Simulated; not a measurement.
Reactions of `F[CH2][InH][I]`.

Calculated with an electronic-structure code (gas phase, PBE0-D4/def2-TZVP geometries, no zero-point term in ΔE). CBS: MP2 limit from def2 TZ/QZ plus the TZ coupled-cluster correction, frozen cores. This one scheme is used for every species. def2 core potentials past Kr. For I, In outer-core shells are correlated without core-valence functions, which leaves a few kJ/mol of doubt a bond. Each species was taken in one conformer, which may not be the lowest.

**Question.** Order these by ΔE at CCSD(T)/CBS, lowest first. (An estimate is asked.)
A. `F[CH2][InH][I]` + `C[SiH](O)F` → `F[CH2][InH][F]` + `C[SiH](O)I`
B. `F[CH2][InH][I]` + `C=CC(=C)Cl` → `[Cl][InH][I]` + `C=CC(=C)CF`
C. `F[CH2][InH][I]` + `COC=O` → `F[CH2][InH2]` + `O=COCI`
D. `F[CH2][InH][I]` + NH₃ → `NCF` + `[InH2][I]`

**Answer.** B (-1.91 eV), D (+0.01 eV), A (+1.50 eV), C (+2.28 eV).

Largest T1 diagnostic: 0.015, for `COC=O`.

Wall times of runs on species here: PBE0-D4/def2-TZVP vibrational analysis (10 runs), 7.5 s to 2.6 min each. They ran on 2 to 4 threads of various AMD EPYC, Arm Neoverse and Intel Xeon processors (where recorded). Some shared hosts; development build.
